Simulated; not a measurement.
GeC₅. Charge 0, multiplicity 1. Geometry PBE-D4/def2-SVP, basis def2-TZVP.

Cartesian coordinates in Å:
```
Ge -0.775 1.838 0.113
C -0.313 0.222 -1.092
C 0.103 -0.160 0.167
C 0.660 -1.095 0.928
C 1.196 -1.958 1.740
C -0.870 1.153 -1.857
```

```json
{"run": "A", "HOMO (eV)": "-7.29", "LUMO (eV)": "-4.25"}
{"run": "B", "HOMO (eV)": "-8.45", "LUMO (eV)": "-3.14"}
{"run": "C", "HOMO (eV)": "-6.28", "LUMO (eV)": "-5.09"}
{"run": "D", "HOMO (eV)": "-6.10", "LUMO (eV)": "-4.87"}
{"run": "E", "HOMO (eV)": "-6.51", "LUMO (eV)": "-5.03"}
```

Another isomer (singlet) lies 0.20 eV lower at PBE0-D4/def2-TZVP; other spin states weren't run for this one.

Q: The runs used BLYP, CAM-B3LYP, PBE, PBE0, r2SCAN. Estimate which is which.

A: A PBE0 (25 % exact exchange); B CAM-B3LYP (range-separated); C PBE (0 % exact exchange); D BLYP (0 % exact exchange); E r2SCAN (0 % exact exchange). Exact exchange lowers occupied and raises empty levels; among semilocal functionals meta-GGAs tend to open the gap a little, and such runs are hard to tell apart. The gap grows from 1.19 eV (PBE) to 5.31 eV (CAM-B3LYP). The restricted singlet is unstable towards broken spin symmetry in Hartree–Fock (as tested in another run); at PBE0-D4/def2-TZVP, CAM-B3LYP-D4/def2-TZVP, PBE-D4/def2-TZVP, BLYP-D4/def2-TZVP and others this wasn't settled.

Time and hardware: 5 timed runs behind this (inputs of 6 atoms) needed 1.6 to 3.5 s of wall time each (median 2.8 s), on 4 threads of Arm Neoverse V2. Among them: BLYP-D4/def2-TZVP single point, 1.6 s; PBE-D4/def2-TZVP single point, 1.8 s; CAM-B3LYP-D4/def2-TZVP single point, 2.8 s; PBE0-D4/def2-TZVP single point, 3.5 s. This isn't a like-for-like benchmark. The hosts were shared with other jobs. The program was a development build.
